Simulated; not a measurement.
Basis-set extrapolation for C2H7Si2, SMILES `C=C[SiH][SiH3]` radical (PBE0-D4/def2-TZVP geometry, frozen core, the Gaussian-basis code of the program). Multiplicity 2, UHF reference.

```
                      def2-TZVPP   def2-QZVPP
                 HF  -657.667208  -657.688416
    MP2 correlation    -0.544231    -0.581660
CCSD(T) correlation    -0.636928      not run
```

Energies in hartree. Use E(X) = E(∞) + A·exp(−7.88·√X) for Hartree–Fock and E(X) = E(∞) + B·X^(−2.97) for correlation, with X = 3 and 4, and add CCSD(T) minus MP2 of the smaller set to the MP2 limit.

Task: What is the CCSD(T) energy at the basis-set limit?

Result: HF limit: -657.688416 + (-0.021208) × 0.13774 = -657.69134. MP2 limit: -0.581660 + (-0.037429) × 0.74074 = -0.60939. Higher-order term: -0.636928 − (-0.544231) = -0.09270. Total: -658.39343 hartree, 2.43 eV below CCSD(T)/def2-TZVPP.

The UHF reference is spin-contaminated (⟨S²⟩ = 0.91, T1 = 0.029).

Wall-clock times of runs on this molecule (11 atoms): PBE0-D4/def2-TZVPP single point, 3.3 s; CCSD(T)/def2-TZVPP single point, 3.8 min. They ran on 4 threads of Intel Xeon 6975P-C. The hosts were shared with other jobs. The program was a development build.
